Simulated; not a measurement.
Name a neutral molecule of C, Sb and H with HOMO–LUMO gap (PBE0/def2-TZVPP) between 6.60 and 6.90 eV and HOMO energy (B3LYP/def2-TZVPP) between -7.00 and -6.70 eV (PBE0-D4/def2-TZVP geometry).

`CC[CH2][SbH2]` (6.72 eV, -6.72 eV). Other molecules can fit too; these were computed, each in one conformer that needn't be the lowest.

B3LYP here is the variant with VWN-RPA as its local correlation; programs differ in this.

Wall time of a run on this molecule: PBE0-D4/def2-TZVP relaxation, 28 s. It ran on 4 threads of Intel Xeon Platinum 8259CL. Shared host; development build.
